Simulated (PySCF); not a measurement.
# Assigning NMR signals

Geometry (Å), atoms numbered from 1 in this order:
```xyz
30

Cr   -1.284   -0.001    0.335
C    -2.091   -0.667    2.224
C    -2.050    0.759    2.204
C    -0.694    1.156    2.082
C     0.107   -0.019    2.032
C    -0.760   -1.144    2.116
H    -2.985   -1.281    2.312
H    -2.908    1.427    2.272
H    -0.329    2.181    2.041
H     1.194   -0.051    2.004
H    -0.452   -2.188    2.104
Sn    1.128   -0.009   -0.941
C     2.225   -1.782   -0.368
C     0.901    0.006   -3.084
C     2.230    1.751   -0.340
H     3.206   -1.783   -0.867
H     1.667   -2.675   -0.681
H     2.384   -1.822    0.719
H     0.360   -0.895   -3.406
H     0.334    0.895   -3.393
H     1.887    0.023   -3.571
H     1.678    2.650   -0.650
H     2.379    1.781    0.749
H     3.215    1.753   -0.830
C    -1.136    1.486   -0.706
O    -1.112    2.472   -1.309
C    -2.964   -0.008   -0.349
O    -4.037   -0.011   -0.761
C    -1.131   -1.505   -0.682
O    -1.103   -2.500   -1.270
```

scalar relativity only through the core potential, one computed conformer, fast rotation and ring inversion assumed for equivalent nuclei, no solvent. PBE0-D3(BJ)/def2-SVP geometry; PBE0/pcSseg-1 (pcSseg-2 on Cr, def2-TZVP on Sn) with gauge-including orbitals; PySCF 2.14.0 with density-fitted response routines.

References, each an isolated molecule treated in the same way: $^{13}$C (σ = 184.41 ppm), $^{1}$H (σ = 31.27 ppm) against TMS.

Question: Assign these signals to the numbered atoms. $^{13}$C{$^{1}$H} NMR (computed): δ 254.2, 249.0, 88.7, -3.2.

Answer: 
254.2 → C27, carbon bonded to Cr, O
249.0 → C25/C29, carbon bonded to Cr, O
88.7 → C2/C3/C4/C5/C6, carbon bonded to 2 C, Cr, H
-3.2 → C13/C14/C15, carbon bonded to Sn, 3 H

Question: Assign these signals to the numbered atoms. $^{1}$H NMR (400 MHz, computed): δ 4.37 (s, 5H), 0.36 (s, 9H).

Answer: 
```tsv
δ (ppm)	atoms	environment	reason
4.37	H7/H8/H9/H10/H11	hydrogen on a carbon bonded to 2 C, Cr	–
0.36	H16/H17/H18/H19/H20/H21/H22/H23/H24	hydrogen on a carbon bonded to Sn	–
```

Sn is described by an effective core potential, so it has no shielding of its own here; spin–orbit effects on the atoms bonded to it, which can be large, are absent, and the values of these neighbours are rough. Shifts are as computed, not scaled to solution data. Of 1328 compounds with measured shifts, 309 miss one by over three times the rms of a fit or turn the order of signals round; such compounds aren't used in these exercises. Signals without a measured value on file couldn't be tested in this way. Multiplicities follow the n + 1 count of equivalent neighbours, as no J values were calculated; m marks all less simple cases, F and P coupling included.

Run time: the PySCF run behind this (30 atoms in its input) took 5 min (wall time) on 2 threads of Intel Xeon Platinum 8259CL, with a peak memory of 4.4 GiB. The host was shared with other jobs.
